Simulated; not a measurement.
Program: an electronic-structure code.

input.yaml

```yaml
crystal:
  periodic: [false, false, false]
  atoms:
    - { symbol: B, position_ang: [-0.091881, -0.165693, -0.103902] }
    - { symbol: O, position_ang: [0.033833, -0.266713, 1.23311] }
    - { symbol: H, position_ang: [-0.761682, -0.120754, 1.724866] }
    - { symbol: O, position_ang: [0.957943, -0.349394, -0.914294] }
    - { symbol: H, position_ang: [1.752766, -0.548755, -0.43624] }
    - { symbol: Cl, position_ang: [-1.669279, 0.218009, -0.84134] }
basis:
  gaussian: { orbitals: "6-31G*" }
hamiltonian:
  xc: hf
md:
  timestep: 0.5
  n_steps: 25
  ensemble: nvt_langevin
  temperature: 400.0
  initial_velocities: maxwell_boltzmann
  seed: 109524
  friction: 0.001
  dt: 0.5
```

Run as:

```bash
$ dft run input.yaml --threads 1 --pin off --max-ram 2048MiB --backend cpu --events-out ev --progress --plain --runs-dir out
```

Task: What happens when this is run?

Result: The input was rejected before any iteration.

```
Error: YAML parse error: error: line 22 column 3: unknown field `dt`, expected one of timestep, n_steps, ensemble, temperature, temperature_schedule, friction, pressure, stress_2d, fix_cell, beads, quantum_up_to, nose_hoover, initial_velocities, initial_site_velocities, seed, constraints, density_extrapolation, masses
  --> <input>:22:3
   |
20 |   seed: 109524
21 |   friction: 0.001
22 |   dt: 0.5
   |   ^ unknown field `dt`, expected one of timestep, n_steps, ensemble, temperature, temperature_schedule, friction, pressure, stress_2d, fix_cell, beads, quantum_up_to, nose_hoover, initial_velocities, initial_site_velocities, seed, constraints, density_extrapolation, masses
```

Run time: the run behind this (6 atoms in its input) lasted 0.02 s of wall time on one thread of Arm Neoverse V1. The host was shared, and the program was a development build.
